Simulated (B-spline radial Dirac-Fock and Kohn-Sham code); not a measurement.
# Scattering functions of Ra⁸⁴⁺

System: the Ra⁸⁴⁺ ion in the configuration [He] 2s2.

Input file task.json (cfg lists n, l and occupation; rrms is the nuclear radius in fm):

```json
{"items": [{
  "Z": 88,
  "q": 84,
  "cfg": [[1, 0, 2], [2, 0, 2]],
  "A": 226,
  "rrms": 5.7211,
  "do": ["scatter"],
  "s": [0.0, 0.05, 0.1, 0.15, 0.2, 0.25, 0.3, 0.35, 0.4, 0.45, 0.5, 0.6, 0.7, 0.8, 0.9, 1.0, 1.1, 1.2, 1.4, 1.6, 1.8, 2.0, 2.5, 3.0, 3.5, 4.0, 5.0, 6.0],
  "pz": [0, 0.1, 0.2, 0.3, 0.4, 0.5, 0.6, 0.8, 1.0, 1.2, 1.4, 1.6, 1.8, 2.0, 2.5, 3.0, 4.0, 5.0, 7.0, 10.0, 15.0, 20.0, 30.0, 40.0, 60.0, 100.0],
  "hv_scatter": [2000, 5000, 8047.8, 10000, 20000, 30000, 50000, 100000]
}]}
```

Launch: `python xray_run.py task.json out`

Level of theory: relativistic Hartree-Fock (Dirac-Fock) wave functions, averaged over the configuration; a radial atomic solver. f₀ is the Fourier transform of the spherical electron density, S the Waller-Hartree incoherent function, and s = sin θ/λ. The electron scattering factor follows from the Mott-Bethe formula f_e = 0.023934 Å⁻¹·(Z − f₀)/s².

| s (Å⁻¹) | f₀ | S | f_e (Å) |
| --- | --- | --- | --- |
| 0 | 4.000 | 0.000 | – |
| 0.05 | 4.000 | 0.000 | 804.184 |
| 0.1 | 3.999 | 0.001 | 201.047 |
| 0.15 | 3.999 | 0.003 | 89.355 |
| 0.2 | 3.997 | 0.005 | 50.263 |
| 0.25 | 3.996 | 0.008 | 32.169 |
| 0.3 | 3.994 | 0.012 | 22.340 |
| 0.35 | 3.992 | 0.016 | 16.413 |
| 0.4 | 3.990 | 0.020 | 12.567 |
| 0.45 | 3.987 | 0.026 | 9.930 |
| 0.5 | 3.984 | 0.032 | 8.043 |
| 0.6 | 3.977 | 0.046 | 5.586 |
| 0.7 | 3.969 | 0.062 | 4.104 |
| 0.8 | 3.959 | 0.081 | 3.143 |
| 0.9 | 3.949 | 0.102 | 2.484 |
| 1 | 3.937 | 0.125 | 2.012 |
| 1.1 | 3.924 | 0.150 | 1.663 |
| 1.2 | 3.909 | 0.178 | 1.398 |
| 1.4 | 3.878 | 0.238 | 1.027 |
| 1.6 | 3.842 | 0.306 | 0.787 |
| 1.8 | 3.801 | 0.380 | 0.622 |
| 2 | 3.757 | 0.459 | 0.504 |
| 2.5 | 3.633 | 0.675 | 0.323 |
| 3 | 3.491 | 0.904 | 0.225 |
| 3.5 | 3.337 | 1.134 | 0.165 |
| 4 | 3.176 | 1.354 | 0.127 |
| 5 | 2.851 | 1.735 | 0.082 |
| 6 | 2.545 | 2.023 | 0.057 |

f₀ starts at the number of electrons, 4. The sum of ⟨r²⟩ over the electrons is 0.008719 bohr². For an ion f_e diverges as s goes to zero, because of the net charge.

Values without a named source are computed, but for edge energies of neutral atoms, which are taken from tables.
